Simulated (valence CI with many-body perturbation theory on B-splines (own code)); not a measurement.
## E1 line list for No LXXI

Computed by configuration interaction combined with many-body perturbation theory (CI+MBPT): four valence electrons over a frozen Dirac-Fock core [Ar] 3d10, a basis of 11 s, 11 p, 10 d, 8 f, 5 g, 2 h functions for each j, with the one-electron correlation potential Σ1 (screened to all orders), the two-electron term Σ2, the three-electron term Σ3, Breit, model QED; selected single and double excitations, second order for the rest, scaled by the run's own slope (own B-spline code, finite nucleus).

No measured spectrum was set against this ion. As an estimate, large intervals hold to a few tenths of a per cent, small ones and those within an open d or f shell to about a per cent. Among the levels kept, up to 610 cm⁻¹ of a level comes from second order outside the variational space, and about a tenth of that is noise between levels of different J, which matters for small intervals.

Lines 151 to 200 of 586 in falling wavelength, among levels below 2067.7 eV, chosen from the strongest by gf and those to the six lowest levels. Wavelengths and rates use the calculated energies. Electric multipoles are in the length gauge, E1 and E2 with the static RPA response of the core. Weak lines are less certain than strong ones. Lines between different terms over intervals too small for the method are left out, as are lines whose strength nearly cancels. Where a level lies close to another of its J and parity, the split of strength between their lines is uncertain. The highest levels of a list are the least certain.

Levels are named by their leading jj configuration (3d3/2^4 stands for four electrons in 3d with j = 3/2), which in mixed levels can hold well under half, so a name can repeat and another be missing. Letters in brackets count levels of one name in rising energy.

| λ vac (Å) | Upper | Lower | A (s⁻¹) | log gf | Branch % |
| --- | --- | --- | --- | --- | --- |
| 35.26 | (4s 4p1/2 4d3/2 4d5/2) J=4 [b] | (4s 4p1/2 4p3/2 4d3/2) J=3 [c] | 9.11e+10 | -0.82 | 4.8 |
| 35.04 | (4s 4p1/2 4d3/2 4d5/2) J=3 [d] | (4s 4p1/2 4p3/2 4d3/2) J=2 [d] | 1.34e+11 | -0.76 | 0.8 |
| 35.02 | (4s 4p1/2 4d5/2^2) J=4 [a] | (4s 4p1/2 4p3/2 4d5/2) J=3 [c] | 4.02e+11 | -0.18 | 10.8 |
| 34.92 | (4s 4p1/2 4d5/2^2) J=3 [a] | (4s 4p1/2 4p3/2 4d5/2) J=2 [c] | 5.04e+11 | -0.19 | 13.4 |
| 34.84 | (4s 4p1/2 4d5/2^2) J=2 [a] | (4s 4p1/2 4p3/2 4d5/2) J=1 [b] | 2.08e+11 | -0.72 | 3.4 |
| 34.79 | (4s 4p1/2 4p3/2 4f5/2) J=3 [a] | (4s 4p1/2 4p3/2 4d3/2) J=3 [c] | 1.77e+11 | -0.65 | 7.6 |
| 34.76 | (4s 4p1/2 4d3/2 4d5/2) J=4 [b] | (4s 4p1/2 4p3/2 4d3/2) J=3 [b] | 1.68e+11 | -0.56 | 8.8 |
| 34.75 | (4s^2 4p3/2^2) J=2 | (4s 4p1/2^2 4p3/2) J=1 | 1.10e+09 | -3.00 | 15.5 |
| 34.75 | (4s 4p1/2 4p3/2 4d5/2) J=2 [b] | (4s 4p1/2 4p3/2^2) J=2 [b] | 4.33e+11 | -0.41 | 9.0 |
| 34.73 | (4s 4p1/2 4d3/2 4d5/2) J=4 [a] | (4s 4p1/2 4p3/2 4d3/2) J=4 | 1.07e+11 | -0.76 | 11.1 |
| 34.64 | (4s 4p1/2 4p3/2 4d5/2) J=2 [b] | (4s 4p1/2 4p3/2^2) J=1 [a] | 1.32e+11 | -0.92 | 2.8 |
| 34.44 | (4s 4p1/2 4d5/2^2) J=1 [a] | (4s 4p1/2 4p3/2 4d5/2) J=2 [d] | 3.53e+11 | -0.73 | 8.9 |
| 34.44 | (4s 4p1/2 4d3/2 4d5/2) J=3 [b] | (4s 4p1/2 4p3/2 4d3/2) J=3 [b] | 1.00e+11 | -0.90 | 4.3 |
| 34.40 | (4s 4p1/2 4d5/2^2) J=3 [b] | (4s 4p1/2 4p3/2 4d5/2) J=2 [d] | 2.17e+12 | 0.43 | 53.6 |
| 34.39 | (4s 4p1/2 4d5/2^2) J=4 [b] | (4s 4p1/2 4p3/2 4d5/2) J=3 [d] | 1.96e+12 | 0.49 | 58.5 |
| 34.36 | (4s 4p1/2 4d5/2^2) J=2 [b] | (4s 4p1/2 4p3/2 4d5/2) J=3 [d] | 3.34e+11 | -0.53 | 10.7 |
| 34.32 | (4s 4p1/2 4d5/2^2) J=5 | (4s 4p1/2 4p3/2 4d5/2) J=4 [c] | 1.09e+12 | 0.33 | 39.8 |
| 34.29 | (4s 4p1/2 4d3/2 4d5/2) J=2 [e] | (4s 4p1/2 4p3/2 4d3/2) J=2 [d] | 2.79e+11 | -0.61 | 2.3 |
| 34.19 | (4s 4p1/2 4d5/2^2) J=2 [b] | (4s 4p1/2 4p3/2 4d5/2) J=2 [c] | 5.87e+11 | -0.29 | 18.8 |
| 34.14 | (4s 4p1/2 4d5/2^2) J=3 [b] | (4s 4p1/2 4p3/2 4d5/2) J=3 [d] | 2.82e+11 | -0.46 | 7.0 |
| 34.10 | (4s 4p1/2 4p3/2 4d5/2) J=1 [b] | (4s 4p1/2 4p3/2^2) J=1 [b] | 2.65e+11 | -0.86 | 5.2 |
| 34.04 | (4s 4p1/2 4d3/2 4d5/2) J=2 [e] | (4s 4p1/2 4p3/2 4d3/2) J=1 [d] | 1.66e+11 | -0.84 | 1.4 |
| 34.03 | (4s^2 4d5/2^2) J=2 | (4s^2 4p3/2 4d5/2) J=1 | 9.69e+11 | -0.08 | 31.9 |
| 34.01 | (4s^2 4d3/2 4d5/2) J=3 | (4s^2 4p3/2 4d3/2) J=3 | 3.52e+11 | -0.37 | 3.2 |
| 34.00 | (4s 4p1/2 4d5/2^2) J=2 [b] | (4s 4p1/2 4p3/2 4d5/2) J=1 [c] | 3.30e+11 | -0.54 | 10.6 |
| 33.99 | (4s 4p1/2 4d3/2 4d5/2) J=3 [b] | (4s 4p1/2 4p3/2 4d3/2) J=2 [b] | 1.99e+11 | -0.62 | 8.5 |
| 33.98 | (4s 4p1/2 4d5/2^2) J=4 [a] | (4s 4p1/2 4p3/2 4d5/2) J=3 [b] | 5.81e+11 | -0.04 | 15.6 |
| 33.98 | (4s 4p1/2 4d3/2 4d5/2) J=1 [b] | (4s 4p1/2 4p3/2 4d3/2) J=1 [c] | 3.43e+11 | -0.75 | 15.1 |
| 33.98 | (4s 4p1/2 4d5/2^2) J=3 [b] | (4s 4p1/2 4p3/2 4d5/2) J=2 [c] | 1.09e+11 | -0.88 | 2.7 |
| 33.89 | (4s 4p1/2 4d3/2 4d5/2) J=1 [c] | (4s 4p1/2 4p3/2 4d3/2) J=0 [b] | 2.91e+11 | -0.82 | 1.6 |
| 33.88 | (4s 4p1/2 4d5/2^2) J=1 [a] | (4s 4p1/2 4p3/2 4d5/2) J=0 | 5.00e+11 | -0.59 | 12.7 |
| 33.86 | (4s 4p1/2 4p3/2 4f5/2) J=3 [a] | (4s 4p1/2 4p3/2 4d3/2) J=2 [b] | 1.37e+11 | -0.78 | 5.9 |
| 33.85 | (4p1/2^2 4p3/2 4d5/2) J=2 | (4p1/2^2 4p3/2^2) J=2 | 6.93e+11 | -0.23 | 10.8 |
| 33.83 | (4s 4p1/2 4d5/2^2) J=1 [a] | (4s 4p1/2 4p3/2 4d5/2) J=1 [c] | 8.65e+11 | -0.35 | 22.0 |
| 33.82 | (4s^2 4d3/2 4d5/2) J=4 | (4s^2 4p3/2 4d3/2) J=3 | 9.07e+10 | -0.85 | 0.9 |
| 33.81 | (4s 4p1/2 4d3/2 4d5/2) J=3 [c] | (4s 4p1/2 4p3/2 4d3/2) J=2 [c] | 1.17e+11 | -0.85 | 1.3 |
| 33.81 | (4s 4p1/2 4p3/2 4d5/2) J=1 [a] | (4s 4p1/2 4p3/2^2) J=0 | 4.31e+11 | -0.65 | 24.3 |
| 33.80 | (4s^2 4d3/2 4d5/2) J=3 | (4s^2 4p3/2 4d3/2) J=2 | 1.10e+11 | -0.88 | 1.0 |
| 33.79 | (4s 4p1/2 4p3/2 4d5/2) J=3 [a] | (4s 4p1/2 4p3/2^2) J=3 | 1.11e+11 | -0.88 | 5.5 |
| 33.78 | (4s^2 4d5/2^2) J=4 | (4s^2 4p3/2 4d5/2) J=3 | 2.60e+12 | 0.60 | 79.3 |
| 33.76 | (4s 4p1/2^2 4d5/2) J=2 | (4s 4p1/2^2 4p3/2) J=1 | 1.03e+12 | -0.05 | 77.4 |
| 33.75 | (4s 4p1/2 4d3/2 4d5/2) J=0 | (4s 4p1/2 4p3/2 4d3/2) J=1 [c] | 7.30e+11 | -0.90 | 34.5 |
| 33.74 | (4s 4p1/2 4d3/2 4d5/2) J=5 | (4s 4p1/2 4p3/2 4d3/2) J=4 | 2.07e+11 | -0.41 | 63.3 |
| 33.68 | (4s 4p1/2 4d3/2 4d5/2) J=3 [a] | (4s 4p1/2 4p3/2 4d3/2) J=3 [a] | 3.31e+11 | -0.40 | 18.0 |
| 33.65 | (4s 4p1/2 4d3/2 4d5/2) J=1 [b] | (4s 4p1/2 4p3/2 4d3/2) J=1 [b] | 4.61e+11 | -0.63 | 20.3 |
| 33.65 | (4s 4p1/2 4d5/2^2) J=3 [a] | (4s 4p1/2 4p3/2 4d5/2) J=4 [c] | 1.80e+11 | -0.67 | 4.8 |
| 33.54 | (4s 4p1/2 4d5/2^2) J=2 [a] | (4s 4p1/2 4p3/2 4d5/2) J=1 [a] | 3.69e+11 | -0.51 | 6.0 |
| 33.51 | (4s^2 4p3/2 4d5/2) J=2 | (4s^2 4p3/2^2) J=2 | 9.12e+11 | -0.11 | 96.5 |
| 33.51 | (4s^2 4d5/2^2) J=2 | (4s^2 4p3/2 4d5/2) J=3 | 3.56e+11 | -0.52 | 11.7 |
| 33.50 | (4s 4p1/2 4d3/2 4d5/2) J=3 [c] | (4s 4p1/2 4p3/2 4d3/2) J=3 [b] | 2.21e+11 | -0.59 | 2.5 |

The calculation behind this took 2.7 min on one thread of Arm Neoverse V1. The host was shared with other jobs.
